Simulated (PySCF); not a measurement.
Geometries of 3 isomers of C4H6O2S, from PBE0-D3(BJ)/def2-SVP geometry optimisation, gas phase (PySCF). One conformer each, no zero-point energy, no frequencies.

Question: Which isomer lies lowest at this level?
A.
```xyz
13
angstrom
O      1.186   -1.225    1.629
S      1.176   -0.731    0.256
O      2.175   -1.195   -0.697
C      1.095    1.043    0.284
C     -0.150    1.473    0.087
C     -1.205    0.420   -0.137
C     -0.493   -0.894   -0.438
H      1.994    1.619    0.508
H     -0.424    2.531    0.119
H     -1.880    0.706   -0.958
H     -1.829    0.340    0.769
H     -0.944   -1.784    0.018
H     -0.347   -1.054   -1.515
```
B.
```xyz
13
angstrom
C      2.315    0.437    0.023
C      1.282   -0.396    0.086
S     -0.080   -0.186   -1.033
O     -0.421   -1.510   -1.550
O      0.231    0.932   -1.920
C     -1.399    0.343    0.030
C     -2.439   -0.460    0.230
H      3.189    0.306    0.667
H      2.305    1.264   -0.694
H      1.198   -1.261    0.751
H     -1.289    1.356    0.426
H     -3.291   -0.144    0.837
H     -2.456   -1.453   -0.232
```
C.
```xyz
13
angstrom
C      2.692   -0.692    0.003
C      1.495   -0.318   -0.360
C      0.299    0.071   -0.734
C     -0.610    0.889    0.119
S     -2.067   -0.052    0.616
O     -2.642   -0.667   -0.571
O     -2.862    0.771    1.514
H      3.571   -0.078   -0.223
H      2.855   -1.634    0.537
H     -0.088   -0.239   -1.712
H     -0.143    1.253    1.045
H     -1.050    1.745   -0.419
H     -1.455   -1.049    1.354
```

Answer: A. That is 2,3-dihydrothiophene 1,1-dioxide (`O=S1(=O)C=CCC1`), 27.4 kcal/mol below the next.

```csv
SMILES,atoms numbered as above,E (Eh),relative (kcal/mol),relative (kJ/mol),dipole (D)
O=S1(=O)C=CCC1,[O:1]=[S:2]1(=[O:3])[CH:4]=[CH:5][CH2:6][CH2:7]1,-703.76051,0.0,0.0,5.29
C=CS(=O)(=O)C=C,[CH2:1]=[CH:2][S:3](=[O:4])(=[O:5])[CH:6]=[CH2:7],-703.71685,27.4,114.6,4.39
C=C=CC[SH](=O)=O,[CH2:1]=[C:2]=[CH:3][CH2:4][SH:5](=[O:6])=[O:7],-703.69973,38.1,159.6,4.51
```

As drawn, the highest has cumulated double bonds and an S–H bond, which the lowest lacks.

Time and hardware: 3 timed runs behind this (PBE0-D3(BJ)/def2-SVP geometry optimisation; inputs of 13 atoms) took 38 to 70 s of wall time each, on one thread of Arm Neoverse V1 or Intel Xeon Platinum 8488C (where recorded). Some hosts were shared with other jobs.
